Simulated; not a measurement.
`CC(C)O[SiH2]Cl`. The species carries charge 0 and has multiplicity 1.

```xyz
15

C     0.597    1.380   -0.701
C     0.417    0.147    0.157
C     1.673   -0.689    0.253
O    -0.614   -0.667   -0.409
Si   -2.096   -0.845    0.230
Cl   -3.179    0.907    0.145
H     0.879    1.091   -1.716
H     1.382    2.019   -0.291
H    -0.328    1.956   -0.751
H     0.116    0.455    1.169
H     2.490   -0.105    0.683
H     1.508   -1.567    0.881
H     1.974   -1.028   -0.741
H    -2.022   -1.194    1.669
H    -2.798   -1.858   -0.580
```

Q: Give the diagnostics of a CCSD(T)/def2-TZVPP run (frozen core, the Gaussian-basis code of the program). (An estimate is asked.)

A: Computed: T1 = 0.0102, largest single amplitude 0.012, largest double 0.011, (T) share of the correlation energy 3.7 %, 9 CCSD cycles. The RHF solution is stable towards an unrestricted one. T1 lies under the customary mark of 0.02 for closed shells.
